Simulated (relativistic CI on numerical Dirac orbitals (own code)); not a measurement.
**Slater and spin-orbit integrals, Ac⁷¹⁺**

Computed by Dirac-Coulomb-Breit CI, KLI orbitals optimised for each configuration, QED by a radiative potential, unscaled Slater integrals (own radial code, finite nucleus).

Slater integrals F^k, G^k are unscaled and averaged over j, outside the closed core [Ne]; ζ comes from projecting the Hamiltonian with its Breit term on Σ l·s of the shell.

- 3s2.3p5.3d: ζ(3p) = 4.6002e+06, F^2(3p,3d) = 670570, G^1(3p,3d) = 700110, G^3(3p,3d) = 470690, ζ(3d) = 593830 cm⁻¹; <r>(3p) = 0.146, <r^2>(3p) = 0.02481, <r>(3d) = 0.1312, <r^2>(3d) = 0.01986 (bohr units).
- 3s.3p6.3d: G^2(3s,3d) = 557340, ζ(3d) = 595950 cm⁻¹; <r>(3s) = 0.1459, <r^2>(3s) = 0.02445, <r>(3d) = 0.1312, <r^2>(3d) = 0.01988 (bohr units).
- 3s2.3p5.4s: ζ(3p) = 4.6323e+06, G^1(3p,4s) = 93521 cm⁻¹; <r>(3p) = 0.1455, <r^2>(3p) = 0.02465, <r>(4s) = 0.2757, <r^2>(4s) = 0.08592 (bohr units).

Averages of the first 10 configurations, taken without configuration mixing, which lowers the lowest level and can move excited configurations by several eV; other configurations of the list can lie among them:

| Configuration | Parity | States | Average energy above the lowest level (eV) |
| --- | --- | --- | --- |
| 3s2.3p6 | even | 1 | 0.6 |
| 3s2.3p5.3d | odd | 60 | 721.3 |
| 3s.3p6.3d | even | 20 | 1586.3 |
| 3s2.3p5.4s | odd | 12 | 3951.1 |
| 3s2.3p5.4p | even | 36 | 4286.6 |
| 3s2.3p5.4d | odd | 60 | 4583.9 |
| 3s2.3p5.4f | even | 84 | 4749.8 |
| 3s.3p6.4s | even | 4 | 4820.3 |
| 3p6.3d2 | even | 45 | 3186.9 |
| 3p5.3d3 | odd | 720 | 3904.1 |

Run time: the run behind this took 1.7 s (wall time) on one thread of Arm Neoverse V1. The host was shared with other jobs, which can slow a run.
